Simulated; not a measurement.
Reactions of CH8S2Si2, SMILES `CSS[SiH2][SiH3]`.

Program: an electronic-structure code. Geometries: PBE0-D4/def2-TZVP. ΔE: electronic, gas phase. CCSD(T)/CBS adds triple-zeta CCSD(T) − MP2 to the extrapolated MP2 energy (def2 sets, frozen cores). This one scheme is used for every species. Each species was taken in one conformer, which may not be the lowest.

Order these by ΔE at CCSD(T)/CBS, lowest first. (Best estimate.)
A. `CSS[SiH2][SiH3]` + `BN[SiH2]Cl` → `BN([SiH2][SiH3])[SiH2]Cl` + `CSS`
B. `CSS[SiH2][SiH3]` + `FC1NCO1` → `FC1OCN1[SiH3]` + `CSS[SiH3]`
C. `CSS[SiH2][SiH3]` + `C[O][AlH][NH2]` → `[NH2][AlH][O][SiH2][SiH3]` + `CSSC`
D. `CSS[SiH2][SiH3]` + `O[SiH](F)S` → `O[SiH](F)[SiH2][SiH3]` + `CSSS`
E. `CSS[SiH2][SiH3]` + `COC1=CC1` → `[SiH3]OC1=CC1` + `C[SiH2]SSC`
F. `CSS[SiH2][SiH3]` + `B[SiH2]C` → `B[SiH2][SiH2][SiH3]` + `CSSC`
G. `CSS[SiH2][SiH3]` + `CC1=NC1` → `[SiH3]C1=NC1` + `C[SiH2]SSC`
H. `CSS[SiH2][SiH3]` + `C#COC` → `C[SiH2]SSC` + `C#CO[SiH3]`

H (-42.0 kcal/mol), E (-39.9 kcal/mol), C (-25.9 kcal/mol), B (-10.6 kcal/mol), G (-6.6 kcal/mol), A (+5.4 kcal/mol), F (+18.8 kcal/mol), D (+36.6 kcal/mol).

Largest T1 diagnostic: 0.014, for `B[SiH2][SiH2][SiH3]`.

Wall-clock times of runs on species here: PBE0-D4/def2-TZVP vibrational analysis (14 runs), 57 s to 9.3 min each. They ran on 2 to 4 threads of various AMD EPYC, Arm Neoverse and Intel Xeon processors (where recorded), plus one NVIDIA H100 GPU for one of the runs. Some shared hosts and GPUs; development build.
